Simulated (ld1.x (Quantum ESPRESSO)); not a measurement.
## Logarithmic derivatives: rhenium (Re), PAW

Re, PAW, made with ld1.x (Quantum ESPRESSO) 7.5 (PBE, scalar-relativistic). Core [Xe] 4f14, reference 5d5 6s2 6p0. Waves: 6s (bound): rcut 1.80, rcutus 2.30 bohr; 6s channel at 0.2 Ry: rcut 1.80, rcutus 2.30 bohr; 6p (bound, empty): rcut 3.55, rcutus 4.20 bohr; 6p channel at 1.9 Ry: rcut 3.55, rcutus 4.20 bohr; 5d (bound): rcut 2.10, rcutus 2.25 bohr; 5d channel at 0.05 Ry: rcut 2.10, rcutus 2.25 bohr. Local part: all-electron potential smoothed inside 2.45 bohr (lloc = -2). Core correction: Bessel-smoothed model core inside 1.35 bohr. Augmentation charge: BG, radius 1.40 bohr.

The phase is arctan(r·u′/u) with u = r·R(r), unwrapped; energies in Ry, scanned from -2 to 5 Ry. A pole is an energy at which the radial function vanishes at the test radius. The pseudo phase is shifted by a multiple of π to meet the all-electron one at the reference energy, and phase errors are pseudo minus all-electron; the curves can meet again beyond the range given. Levels narrower than the energy grid can be missing from the lists of poles.

```tsv
channel	radius (bohr)	reference energy (Ry)	poles, all-electron	poles, pseudo	unbroken range about the reference energy with phases within 0.05 rad	phase error 1 Ry above the reference energy (rad)
s	4.54	-0.44	-0.26, 2.13	-0.26, 2.14	below 0.6	-0.009
p	4.54	-0.10	0.36, 2.95	0.36, 2.83, 4.40	below 3.2	-0.006
d	4.54	-0.39	-0.36, 1.46, 4.41	-0.36, 1.46, 4.42	the whole range	-0.000
```

Phases in the d channel:

```
E (Ry)  all-electron  pseudo
 -2.00         1.417   1.417
 -1.76         1.407   1.407
 -1.52         1.394   1.394
 -1.28         1.378   1.378
 -1.04         1.356   1.356
 -0.80         1.321   1.321
 -0.56         1.230   1.230
 -0.32        -1.706  -1.706
 -0.08        -1.886  -1.886
  0.16        -2.059  -2.059
  0.40        -2.566  -2.566
  0.64        -3.906  -3.906
  0.88        -4.432  -4.432
  1.12        -4.599  -4.599
  1.36        -4.685  -4.685
  1.60        -4.745  -4.745
  1.84        -4.800  -4.800
  2.08        -4.865  -4.865
  2.32        -4.969  -4.969
  2.56        -5.233  -5.232
  2.80        -6.453  -6.443
  3.04        -7.429  -7.426
  3.28        -7.642  -7.641
  3.52        -7.729  -7.728
  3.76        -7.778  -7.777
  4.00        -7.811  -7.811
  4.24        -7.838  -7.837
  4.48        -7.860  -7.859
  4.72        -7.882  -7.880
  4.96        -7.904  -7.902
```

Time and hardware: the calculation behind this took 2.1 s of wall time on one thread (processor not recorded).
